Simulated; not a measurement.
Zr4+, 36 electrons, occupied as [Ar] 3d10 4s2 4p5.75 4f0.25 (fractional occupations, a model configuration). Calculated with a radial shooting solver on a logarithmic mesh with Libxc functionals: scalar-relativistic Kohn-Sham, BLYP, spin-polarised, spherical densities, finite nucleus; open shells are filled with parallel spins first (spin-orbit coupling, left out, can overturn this in heavy ions); Fermi nuclear charge, rms radius 4.2694 fm.

Radial electron density D(r) = 4 pi r^2 rho(r):

r (bohr),D(r) (e/bohr),spin D(r)
0.004557,9.573,-0.0000158
0.005263,11.92,-0.0000152
0.006078,14.70,-0.0000112
0.007019,17.96,-7.77e-07
0.008106,21.69,0.0000208
0.009362,25.85,0.0000615
0.01081,30.34,0.000134
0.01239,34.73,0.000248
0.01431,39.31,0.000446
0.01652,43.52,0.000764
0.01908,46.98,0.00126
0.02204,49.34,0.00202
0.02545,50.33,0.00315
0.02939,49.84,0.00476
0.03394,48.09,0.00697
0.0392,45.64,0.00989
0.04527,43.36,0.0135
0.05228,42.31,0.0176
0.0599,43.22,0.0216
0.06917,46.54,0.0251
0.07989,51.72,0.0269
0.09226,57.25,0.0258
0.1066,61.04,0.0211
0.1231,61.18,0.0133
0.1421,57.01,0.00463
0.1641,49.73,-0.000817
0.1895,42.19,0.00153
0.2189,37.56,0.0143
0.2508,37.44,0.0339
0.2896,40.89,0.0549
0.3345,44.80,0.0649
0.3863,45.42,0.0557
0.4461,40.88,0.0305
0.5152,32.23,0.00553
0.595,22.57,0.00359
0.6872,14.96,0.0401
0.7936,10.79,0.112
0.9166,9.364,0.195
1.059,8.950,0.257
1.213,8.152,0.274
1.401,6.448,0.248
1.617,4.298,0.196
1.868,2.390,0.147
2.157,1.115,0.114
2.491,0.4567,0.0985
2.877,0.1894,0.0891
3.323,0.09741,0.0763
3.838,0.06063,0.0575
4.432,0.03681,0.0365
5.078,0.01972,0.0197
5.864,0.008114,0.00811
6.773,0.002522,0.00252
7.822,0.0005649,0.000565

D(r) has 3 maxima, at r = 0.0261, 0.115, 0.368 bohr, and minima at 0.0527, 0.235 bohr, inside which lie 2.04, 11.06 electrons.

The calculation behind this took 0.3 s of wall time on one thread (processor not recorded).
